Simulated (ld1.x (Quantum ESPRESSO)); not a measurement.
# Cs PAW: all-electron and pseudo phase curves

| Quantity | Value |
| --- | --- |
| Element | caesium (Cs) |
| Generator | ld1.x (Quantum ESPRESSO) 7.5 |
| Type | PAW |
| Functional | PBE |
| Relativity | scalar-relativistic |
| Frozen core | [Kr] 4d10 |
| Valence charge | 9 |
| Reference configuration | 5s2 5p6 5d0 6s1 6p0 |
| Partial waves | 5s (bound): rcut 2.95, rcutus 3.15 bohr; 6s (bound): rcut 2.95, rcutus 3.15 bohr; 5p (bound): rcut 2.75, rcutus 3.20 bohr; 6p (bound, empty): rcut 2.75, rcutus 3.20 bohr; 5d (bound, empty): rcut 3.60, rcutus 4.75 bohr; 5d channel at 1.05 Ry: rcut 3.60, rcutus 4.75 bohr |
| Local potential | all-electron potential smoothed inside 4.00 bohr (lloc = -1) |
| Core correction | a·sin(br)/r model core, default radius (ld1.x builds one for every PAW set, though the input has nlcc=.false.) |
| Augmentation charge | BESSEL, radius 2.45 bohr |

The phase is arctan(r·u′/u) with u = r·R(r), unwrapped; energies in Ry, scanned from -4 to 5 Ry. A pole is an energy at which the radial function vanishes at the test radius. The pseudo phase is shifted by a multiple of π to meet the all-electron one at the reference energy, and phase errors are pseudo minus all-electron; the curves can meet again beyond the range given. Levels narrower than the energy grid can be missing from the lists of poles.

| channel | radius (bohr) | reference energy (Ry) | poles, all-electron | poles, pseudo | unbroken range about the reference energy with phases within 0.05 rad | phase error 1 Ry above the reference energy (rad) |
| --- | --- | --- | --- | --- | --- | --- |
| s | 5.14 | -0.15 | 0.37, 2.65 | 0.37, 2.47, 4.76 | below 1.2 | -0.005 |
| p | 5.14 | -0.05 | -0.98, 0.83, 3.27 | -0.98, 0.82, 3.07 | below 1.7 | -0.001 |
| d | 5.14 | -0.03 | 0.20, 1.76, 4.40 | 0.19, 1.66, 3.53 | below 1.8 | -0.002 |

Phases in the s channel:

```csv
E (Ry),all-electron,pseudo
-4.00,1.470,1.470
-3.76,1.466,1.466
-3.52,1.463,1.463
-3.28,1.458,1.458
-3.04,1.454,1.454
-2.80,1.448,1.448
-2.56,1.442,1.442
-2.32,1.434,1.434
-2.08,1.423,1.423
-1.84,1.417,1.417
-1.60,1.402,1.402
-1.36,1.383,1.383
-1.12,1.357,1.357
-0.88,1.317,1.317
-0.64,1.242,1.242
-0.40,1.043,1.043
-0.16,-0.151,-0.151
0.08,-1.338,-1.338
0.32,-1.548,-1.548
0.56,-1.648,-1.649
0.80,-1.741,-1.744
1.04,-1.895,-1.911
1.28,-2.462,-2.610
1.52,-4.092,-4.201
1.76,-4.474,-4.512
2.00,-4.590,-4.615
2.24,-4.650,-4.672
2.48,-4.689,-4.714
2.72,-4.720,-4.753
2.96,-4.749,-4.800
3.20,-4.781,-4.882
3.44,-4.821,-5.164
3.68,-4.886,-7.238
3.92,-5.036,-7.671
4.16,-5.793,-7.765
4.40,-7.379,-7.811
4.64,-7.644,-7.841
4.88,-7.731,-7.866
```

Cost: the calculation behind this needed 2.4 s on one thread (processor not recorded).
